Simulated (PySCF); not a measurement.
PySCF input for C₄H₆ClF, SMILES F[C@@H]1CC[C@H]1Cl, PBE/def2-TZVP. The structure is a stationary point at B3LYP-D3(BJ)/def2-SVP.

```python
import numpy as np
from pyscf import gto, scf, dft, lo
from pyscf.data import radii
from pyscf.prop.polarizability import rks as pol

mol = gto.M(
    atom='''
    F    -2.01724359   -0.75091534    0.11907067
    C    -1.01430638    0.17392891    0.23372114
    C    -1.04082473    1.37835723   -0.72513581
    C     0.50176630    1.24896241   -0.83326790
    C     0.35024594   -0.20604246   -0.34664417
    Cl    1.59363869   -0.88590729    0.75025878
    H    -0.92786068    0.47603901    1.29059138
    H    -1.46058053    2.32108286   -0.34813460
    H    -1.54491861    1.10078905   -1.66272252
    H     1.02362849    1.86074685   -0.08384636
    H     0.97124358    1.39953130   -1.81443865
    H     0.22053581   -0.91076379   -1.17952399
    ''',
    basis='def2-TZVP',
    charge=0,
    spin=0,
    max_memory=1600,
    verbose=4,
)
mf = dft.RKS(mol, xc='pbe').density_fit(auxbasis='def2-universal-jkfit')
mf.grids.level = 3
mf.conv_tol = 1e-10
mf.max_cycle = 100
mf.kernel()
mf.analyze()

# [left out here: the lines that compute and print the populations, bond orders and multipoles]
```

Output:

```
PySCF version 2.14.0

[INPUT] verbose = 4
[INPUT] num. atoms = 12
[INPUT] num. electrons = 56
[INPUT] charge = 0
[INPUT] spin (= nelec alpha-beta = 2S) = 0
[INPUT] symmetry False subgroup None
[INPUT] Mole.unit = angstrom
[INPUT] Symbol           X                Y                Z      unit          X                Y                Z       unit  Magmom
[INPUT]  1 F     -2.017243590000  -0.750915340000   0.119070670000 AA   -3.812037911634  -1.419024335335   0.225010955768 Bohr   0.0
[INPUT]  2 C     -1.014306380000   0.173928910000   0.233721140000 AA   -1.916761264599   0.328678005044   0.441668944121 Bohr   0.0
[INPUT]  3 C     -1.040824730000   1.378357230000  -0.725135810000 AA   -1.966873683374   2.604717666514  -1.370308084015 Bohr   0.0
[INPUT]  4 C      0.501766300000   1.248962410000  -0.833267900000 AA    0.948200885536   2.360196894777  -1.574648119391 Bohr   0.0
[INPUT]  5 C      0.350245940000  -0.206042460000  -0.346644170000 AA    0.661868902841  -0.389363819432  -0.655062543977 Bohr   0.0
[INPUT]  6 Cl     1.593638690000  -0.885907290000   0.750258780000 AA    3.011540665611  -1.674122149856   1.417783616750 Bohr   0.0
[INPUT]  7 H     -0.927860680000   0.476039010000   1.290591380000 AA   -1.753402566953   0.899583353509   2.438864246924 Bohr   0.0
[INPUT]  8 H     -1.460580530000   2.321082860000  -0.348134600000 AA   -2.760097184572   4.386210917822  -0.657879048485 Bohr   0.0
[INPUT]  9 H     -1.544918610000   1.100789050000  -1.662722520000 AA   -2.919473057644   2.080189825420  -3.142090183947 Bohr   0.0
[INPUT] 10 H      1.023628490000   1.860746850000  -0.083846360000 AA    1.934377499402   3.516301933647  -0.158446656942 Bohr   0.0
[INPUT] 11 H      0.971243580000   1.399531300000  -1.814438650000 AA    1.835384366442   2.644730859757  -3.428792118326 Bohr   0.0
[INPUT] 12 H      0.220535810000  -0.910763790000  -1.179523990000 AA    0.416752281559  -1.721094127271  -2.228977298454 Bohr   0.0

nuclear repulsion = 294.438604087266
[...]
MO #210 energy= 6.84092850155284   occ= 0
MO #211 energy= 6.84442476944032   occ= 0
MO #212 energy= 7.13591200178054   occ= 0
MO #213 energy= 7.15679039941384   occ= 0
MO #214 energy= 7.17182512585318   occ= 0
MO #215 energy= 8.22797701793762   occ= 0
MO #216 energy= 8.23174551414884   occ= 0
MO #217 energy= 8.65307389300915   occ= 0
MO #218 energy= 8.65776156636314   occ= 0
MO #219 energy= 8.8393008033873    occ= 0
MO #220 energy= 10.5716599355973   occ= 0
MO #221 energy= 10.5800045272422   occ= 0
MO #222 energy= 11.1053472274376   occ= 0
MO #223 energy= 21.9566955381913   occ= 0
MO #224 energy= 22.0770043127079   occ= 0
MO #225 energy= 22.1914522922291   occ= 0
MO #226 energy= 22.2983909388489   occ= 0
MO #227 energy= 25.2227351673455   occ= 0
MO #228 energy= 56.7953466160182   occ= 0
 ** Mulliken pop on meta-lowdin orthogonal AOs  **
 ** Mulliken pop  **
pop of  0 F 1s            1.99995
pop of  0 F 2s            1.84291
pop of  0 F 3s            0.00441
pop of  0 F 4s            0.00056
pop of  0 F 5s            0.00002
pop of  0 F 2px           1.72079
pop of  0 F 2py           1.75365
pop of  0 F 2pz           1.95320
pop of  0 F 3px           0.00196
pop of  0 F 3py           0.00216
pop of  0 F 3pz           0.00359
pop of  0 F 4px           0.00009
pop of  0 F 4py           0.00010
pop of  0 F 4pz           0.00006
pop of  0 F 3dxy          0.00273
pop of  0 F 3dyz          0.00054
pop of  0 F 3dz^2         0.00092
pop of  0 F 3dxz          0.00065
pop of  0 F 3dx2-y2       0.00117
pop of  0 F 4dxy          0.00031
pop of  0 F 4dyz          0.00005
pop of  0 F 4dz^2         0.00010
pop of  0 F 4dxz          0.00007
pop of  0 F 4dx2-y2       0.00010
pop of  0 F 4f-3          0.00009
pop of  0 F 4f-2          0.00004
pop of  0 F 4f-1          0.00003
pop of  0 F 4f+0          0.00002
pop of  0 F 4f+1          0.00004
pop of  0 F 4f+2          0.00000
pop of  0 F 4f+3          0.00008
pop of  1 C 1s            1.99986
pop of  1 C 2s            0.98724
pop of  1 C 3s            0.00474
pop of  1 C 4s            0.00057
pop of  1 C 5s            0.00008
pop of  1 C 2px           0.82772
pop of  1 C 2py           0.86602
pop of  1 C 2pz           1.08845
pop of  1 C 3px           0.00715
pop of  1 C 3py           0.00635
pop of  1 C 3pz           0.00500
pop of  1 C 4px           0.00029
pop of  1 C 4py           0.00028
pop of  1 C 4pz           0.00038
pop of  1 C 3dxy          0.00127
pop of  1 C 3dyz          0.00283
pop of  1 C 3dz^2         0.00110
pop of  1 C 3dxz          0.00276
pop of  1 C 3dx2-y2       0.00344
pop of  1 C 4dxy          0.00053
pop of  1 C 4dyz          0.00014
pop of  1 C 4dz^2         0.00044
pop of  1 C 4dxz          0.00017
pop of  1 C 4dx2-y2       0.00014
pop of  1 C 4f-3          0.00040
pop of  1 C 4f-2          0.00021
pop of  1 C 4f-1          0.00041
pop of  1 C 4f+0          0.00065
pop of  1 C 4f+1          0.00011
pop of  1 C 4f+2          0.00004
pop of  1 C 4f+3          0.00030
pop of  2 C 1s            1.99985
pop of  2 C 2s            1.02830
pop of  2 C 3s            0.00222
pop of  2 C 4s            0.00099
pop of  2 C 5s            0.00005
pop of  2 C 2px           1.02226
pop of  2 C 2py           1.07581
pop of  2 C 2pz           1.08806
pop of  2 C 3px           0.00306
pop of  2 C 3py           0.00270
pop of  2 C 3pz           0.00225
pop of  2 C 4px           0.00034
pop of  2 C 4py           0.00042
pop of  2 C 4pz           0.00034
pop of  2 C 3dxy          0.00096
pop of  2 C 3dyz          0.00167
pop of  2 C 3dz^2         0.00071
pop of  2 C 3dxz          0.00049
pop of  2 C 3dx2-y2       0.00101
pop of  2 C 4dxy          0.00028
pop of  2 C 4dyz          0.00026
pop of  2 C 4dz^2         0.00027
pop of  2 C 4dxz          0.00025
pop of  2 C 4dx2-y2       0.00027
pop of  2 C 4f-3          0.00006
pop of  2 C 4f-2          0.00019
pop of  2 C 4f-1          0.00023
pop of  2 C 4f+0          0.00020
pop of  2 C 4f+1          0.00041
pop of  2 C 4f+2          0.00041
pop of  2 C 4f+3          0.00039
pop of  3 C 1s            1.99985
pop of  3 C 2s            1.02495
pop of  3 C 3s            0.00215
pop of  3 C 4s            0.00081
pop of  3 C 5s            0.00004
pop of  3 C 2px           1.02384
pop of  3 C 2py           1.01635
pop of  3 C 2pz           1.13183
pop of  3 C 3px           0.00300
pop of  3 C 3py           0.00256
pop of  3 C 3pz           0.00204
pop of  3 C 4px           0.00031
pop of  3 C 4py           0.00033
pop of  3 C 4pz           0.00040
pop of  3 C 3dxy          0.00077
pop of  3 C 3dyz          0.00084
pop of  3 C 3dz^2         0.00142
pop of  3 C 3dxz          0.00066
pop of  3 C 3dx2-y2       0.00102
pop of  3 C 4dxy          0.00024
pop of  3 C 4dyz          0.00024
pop of  3 C 4dz^2         0.00036
pop of  3 C 4dxz          0.00029
pop of  3 C 4dx2-y2       0.00013
pop of  3 C 4f-3          0.00023
pop of  3 C 4f-2          0.00027
pop of  3 C 4f-1          0.00019
pop of  3 C 4f+0          0.00027
pop of  3 C 4f+1          0.00058
pop of  3 C 4f+2          0.00013
pop of  3 C 4f+3          0.00015
pop of  4 C 1s            1.99986
pop of  4 C 2s            1.05112
pop of  4 C 3s            0.00300
pop of  4 C 4s            0.00125
pop of  4 C 5s            0.00008
pop of  4 C 2px           0.94816
pop of  4 C 2py           1.03046
pop of  4 C 2pz           1.01579
pop of  4 C 3px           0.00357
pop of  4 C 3py           0.00352
pop of  4 C 3pz           0.00265
pop of  4 C 4px           0.00058
pop of  4 C 4py           0.00042
pop of  4 C 4pz           0.00057
pop of  4 C 3dxy          0.00174
pop of  4 C 3dyz          0.00133
pop of  4 C 3dz^2         0.00193
pop of  4 C 3dxz          0.00204
pop of  4 C 3dx2-y2       0.00173
pop of  4 C 4dxy          0.00020
pop of  4 C 4dyz          0.00034
pop of  4 C 4dz^2         0.00019
pop of  4 C 4dxz          0.00023
pop of  4 C 4dx2-y2       0.00025
pop of  4 C 4f-3          0.00022
pop of  4 C 4f-2          0.00048
pop of  4 C 4f-1          0.00045
pop of  4 C 4f+0          0.00010
pop of  4 C 4f+1          0.00015
pop of  4 C 4f+2          0.00088
pop of  4 C 4f+3          0.00018
pop of  5 Cl 1s           1.99999
pop of  5 Cl 2s           1.99963
pop of  5 Cl 3s           1.88352
pop of  5 Cl 4s           0.00261
pop of  5 Cl 5s           0.00021
pop of  5 Cl 2px          1.99988
pop of  5 Cl 2py          1.99989
pop of  5 Cl 2pz          1.99988
pop of  5 Cl 3px          1.63333
pop of  5 Cl 3py          1.87775
pop of  5 Cl 3pz          1.70224
pop of  5 Cl 4px          0.00280
pop of  5 Cl 4py          0.00207
pop of  5 Cl 4pz          0.00279
pop of  5 Cl 5px          0.00021
pop of  5 Cl 5py          0.00017
pop of  5 Cl 5pz          0.00017
pop of  5 Cl 6px          0.00010
pop of  5 Cl 6py          0.00013
pop of  5 Cl 6pz          0.00011
pop of  5 Cl 3dxy         0.00272
pop of  5 Cl 3dyz         0.00225
pop of  5 Cl 3dz^2        0.00193
pop of  5 Cl 3dxz         0.00448
pop of  5 Cl 3dx2-y2      0.00218
pop of  5 Cl 4dxy         0.00011
pop of  5 Cl 4dyz         0.00006
pop of  5 Cl 4dz^2        0.00016
pop of  5 Cl 4dxz         0.00006
pop of  5 Cl 4dx2-y2      0.00010
pop of  5 Cl 4f-3         0.00011
pop of  5 Cl 4f-2         0.00023
pop of  5 Cl 4f-1         0.00006
pop of  5 Cl 4f+0         0.00010
pop of  5 Cl 4f+1         0.00017
pop of  5 Cl 4f+2         0.00016
pop of  5 Cl 4f+3         0.00007
pop of  6 H 1s            0.87476
pop of  6 H 2s            0.00528
pop of  6 H 3s            0.00308
pop of  6 H 2px           0.00026
pop of  6 H 2py           0.00023
pop of  6 H 2pz           0.00086
pop of  7 H 1s            0.87071
pop of  7 H 2s            0.00411
pop of  7 H 3s            0.00254
pop of  7 H 2px           0.00017
pop of  7 H 2py           0.00045
pop of  7 H 2pz           0.00016
pop of  8 H 1s            0.86756
pop of  8 H 2s            0.00460
pop of  8 H 3s            0.00261
pop of  8 H 2px           0.00027
pop of  8 H 2py           0.00010
pop of  8 H 2pz           0.00046
pop of  9 H 1s            0.86708
pop of  9 H 2s            0.00440
pop of  9 H 3s            0.00265
pop of  9 H 2px           0.00028
pop of  9 H 2py           0.00028
pop of  9 H 2pz           0.00027
pop of  10 H 1s           0.86972
pop of  10 H 2s           0.00417
pop of  10 H 3s           0.00257
pop of  10 H 2px          0.00020
pop of  10 H 2py          0.00012
pop of  10 H 2pz          0.00046
pop of  11 H 1s           0.85386
pop of  11 H 2s           0.00524
pop of  11 H 3s           0.00310
pop of  11 H 2px          0.00017
pop of  11 H 2py          0.00053
pop of  11 H 2pz          0.00037
 [note: PySCF takes these on meta-Lowdin orbitals]
 ** Mulliken atomic charges  **
charge of    0F =     -0.29037
charge of    1C =      0.19093
charge of    2C =     -0.23471
charge of    3C =     -0.21625
charge of    4C =     -0.07347
charge of    5Cl =     -0.12243
charge of    6H =      0.11553
charge of    7H =      0.12187
charge of    8H =      0.12440
charge of    9H =      0.12503
charge of   10H =      0.12275
charge of   11H =      0.13672
Dipole moment(X, Y, Z, Debye): -0.18580,  2.03914, -1.16237
Mulliken charges [-0.1877  0.0937 -0.1838 -0.2055  0.0204 -0.1512  0.0649  0.1139  0.1031
  0.1065  0.1167  0.109 ] spin [0. 0. 0. 0. 0. 0. 0. 0. 0. 0. 0. 0.]
lowdin charges [ 0.1398 -0.3456 -0.2195 -0.2341 -0.4662  0.2897  0.1393  0.1315  0.1443
  0.1413  0.1317  0.1479] spin [0. 0. 0. 0. 0. 0. 0. 0. 0. 0. 0. 0.]
meta_lowdin charges [-0.2904  0.1909 -0.2347 -0.2162 -0.0735 -0.1224  0.1155  0.1219  0.1244
  0.125   0.1228  0.1367] spin [0. 0. 0. 0. 0. 0. 0. 0. 0. 0. 0. 0.]
IAO charges [-0.3009  0.1718 -0.294  -0.2744 -0.1255 -0.1036  0.1452  0.1515  0.1545
  0.155   0.1524  0.1679] spin [0. 0. 0. 0. 0. 0. 0. 0. 0. 0. 0. 0.]
bond order F1-C2: Mayer 1.106, Wiberg (Lowdin) 1.701
bond order C2-C3: Mayer 1.009, Wiberg (Lowdin) 1.148
bond order C2-C4: Mayer -0.012, Wiberg (Lowdin) 0.298
bond order C3-C4: Mayer 1.025, Wiberg (Lowdin) 1.161
bond order C2-C5: Mayer 1.034, Wiberg (Lowdin) 1.148
bond order C3-C5: Mayer -0.018, Wiberg (Lowdin) 0.298
bond order C4-C5: Mayer 1.041, Wiberg (Lowdin) 1.166
bond order C2-Cl6: Mayer 0.018, Wiberg (Lowdin) 0.115
bond order C4-Cl6: Mayer 0.006, Wiberg (Lowdin) 0.110
bond order C5-Cl6: Mayer 1.058, Wiberg (Lowdin) 1.615
bond order C2-H7: Mayer 0.958, Wiberg (Lowdin) 0.830
bond order C3-H8: Mayer 0.939, Wiberg (Lowdin) 0.874
bond order C3-H9: Mayer 0.931, Wiberg (Lowdin) 0.849
bond order C4-H10: Mayer 0.933, Wiberg (Lowdin) 0.852
bond order C4-H11: Mayer 0.942, Wiberg (Lowdin) 0.875
bond order C5-H12: Mayer 0.929, Wiberg (Lowdin) 0.827
dipole / D [-0.1858  2.0391 -1.1624] traceless quadrupole (Buckingham) / D A [[-5.7602 -1.6437 -1.1259]
 [-1.6437  1.5949  1.3509]
 [-1.1259  1.3509  4.1653]]
ESP charges [-0.244   0.2834 -0.3046 -0.1093 -0.2072 -0.145   0.0817  0.1121  0.1381
  0.1042  0.0941  0.1965]
Isotropic polarizability 59.9644668736
Polarizability anisotropy 7.83615192873
 [note: both in bohr^3. PySCF forms this anisotropy from the diagonal elements alone (xx 64.68, yy 59.56, zz 55.66), so it depends on the molecule's orientation; the true anisotropy also includes the off-diagonal elements (xy -6.38, xz 5.53, yz -6.46) and is much larger here]
```

The run converged.

Cost: around 80 core-seconds (rough).
